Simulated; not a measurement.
Values are calculated unless marked as measured or tabulated.
The carbon ion C3+, configuration [He] 2s1 (the NIST ground configuration).

Code: a radial shooting solver on a logarithmic mesh with Libxc functionals. Model: scalar-relativistic Kohn-Sham, LDA (Slater exchange, Perdew-Wang correlation), spin-polarised, spherical densities, finite nucleus; open shells are filled with parallel spins first; Fermi nuclear charge, rms radius 2.4702 fm.

Energy parts (eV):
total: -936.603
kinetic: 933.653
electron-nucleus: -2025.140
Hartree: 252.923
exchange-correlation: -98.039

Orbitals (lengths in bohr, moments of r in powers of bohr; r(max) is where P^2 peaks; r(90%) holds 90 % of the orbital's charge):
orbital  occ.  eigenvalue (eV)  r(90%)   <1/r>    <r^4>  r(max)
1s up       1        -329.4622   0.486   5.630  0.02597  0.1747
1s down     1        -328.3615   0.485   5.631  0.02561  0.1749
2s up       1         -57.2839    1.96   1.142    6.114   1.080
2s down     0         -52.3870    2.02   1.121    6.915   1.085
2p up       0         -49.4288    1.92   1.068    5.569  0.9429
2p down     0         -44.8603    1.98   1.061    6.356  0.9305
3s up       0         -20.2476    4.57  0.4647    186.6   2.948
3s down     0         -19.2923    4.76  0.4460    218.5   3.075
3d up       0         -17.3284    4.14  0.4338    121.4   2.275
3d down     0         -15.7653    4.56  0.3910    177.7   2.558

The highest occupied level is 2s up at -57.284 eV. The density falls to 0.001 e/bohr^3 at r = 2.45 bohr. Spin moment in Bohr magnetons: 1. Summed over all electrons, <r^2> = 2.103 bohr^2, which gives a Langevin (diamagnetic) susceptibility term of -1.67 x 10^-6 cm^3/mol.

Cost: the calculation behind this took 1.2 s (wall time) on one thread (processor not recorded).
